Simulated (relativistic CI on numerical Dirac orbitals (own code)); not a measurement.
What each ingredient does to the levels of Rn XII

Base calculation: Dirac-Coulomb-Breit CI, KLI orbitals optimised for each configuration, QED by a radiative potential, unscaled Slater integrals.

CI space (outside the closed core [Kr] 4d10 4f14): 5s2 5p6 5d7, 5s2 5p6 5d6 6s, 5s2 5p6 5d6 5f, 5s2 5p5 5d8, 5s2 5p6 5d6 6p, 5s2 5p6 5d6 5g, 5s2 5p6 5d5 6s 6p, 5s 5p6 5d8, 5s2 5p6 5d5 5f 6s, 5s2 5p5 5d7 5f, 5s2 5p6 5d6 6d, 5s2 5p6 5d6 7s, 5s2 5p6 5d6 7p, 5s2 5p5 5d7 5g, 5s2 5p6 5d6 6f, 5s2 5p5 5d7 6s, 5s 5p6 5d7 5f, 5s2 5p6 5d6 8s, 5s2 5p6 5d6 8p, 5s2 5p6 5d6 7f, 5s2 5p6 5d5 6s2, 5s2 5p6 5d4 5f 6s2, 5s2 5p6 5d4 6s2 6p, 5s2 5p6 5d4 5g 6s2, 5p6 5d9, 5p5 5d10. Double excitations out of closed p, d and f shells are left out; levels of such configurations are missing from the list, as are those of other unlisted configurations, and high levels can miss mixing partners. These lack a partner that the ground configuration has and come out too high: 5s2 5p5 5d7 5f, 5s2 5p5 5d7 5g, 5s2 5p5 5d7 6s.

Variants: (1) P86 correlation estimate; (2) Breit term removed; (3) QED terms removed. Shifts of the energy above 5s2 5p6 5d7 4F_9/2, in cm⁻¹, for the lowest level and the first level of each name with at least 55 % of one term (blank where a level changes its place among those of its configuration and J or its character, or is not in the variant):

| Level | Base | Δ(1) | Δ(2) | Δ(3) |
| --- | --- | --- | --- | --- |
| 5s2 5p6 5d7 4F_9/2 | 0 | 0 | 0 | 0 |
| 5s2 5p6 5d7 4F_7/2 | 35543 | -2 | +748 | -96 |
| 5s2 5p6 5d7 4P_5/2 | 51182 | +6 | +777 | -101 |
| 5s2 5p6 5d7 4P_1/2 | 56428 | +5 | +725 | -92 |
| 5s2 5p6 5d7 2H_11/2 | 60144 | +3 | +834 | -92 |
| 5s2 5p6 5d7 2G_7/2 | 66677 | +5 | +865 | -103 |
| 5s2 5p6 5d7 2F_5/2 | 77833 | +15 | +705 | -86 |
| 5s2 5p6 5d7 2H_9/2 | 97813 | 0 | +1593 | -189 |
| 5s2 5p6 5d7 2P_1/2 | 97975 | +2 | +1516 | -188 |
| 5s2 5p6 5d7 2D_3/2 | 103274 | +10 | +958 | -119 |
| 5s2 5p6 5d7 2F_7/2 | 105784 | +9 | +1474 | -175 |
| 5s2 5p6 5d6 6s 6D_9/2 | 404175 | +6506 | -530 | -1200 |
| 5s2 5p6 5d6 6s 4H_13/2 | 457996 | +6508 | +211 | -1272 |
| 5s2 5p6 5d6 6s 4F_3/2 | 469746 | +6508 | +140 | -1270 |

At this charge energies of transitions that change n are usually good to better than 1 %, and those within a shell (Δn = 0) to a few per cent. Terms inside the open d or f shell come out 10 to 20 % too wide with unscaled integrals. Levels and lines within the n = 5 or 6 shells can be off by up to 10 % or somewhat more, and those that change n by about 2 %, since core polarisation is missing.

Ionisation energy from the two ground configurations alone: base 217.907 eV; P86 correlation estimate 219.615 eV. The NIST ASD value (theoretical) is 218 eV.

LS names give the leading component of a level, which can be under half, so a name can repeat, a term be missing and a line seem to break the LS rules.

Cost: 4 timed runs behind this took 7.9 to 10 s of wall time each, on one thread of Intel Xeon Platinum 8488C (Sapphire Rapids). The hosts were shared with other jobs, which can slow a run.
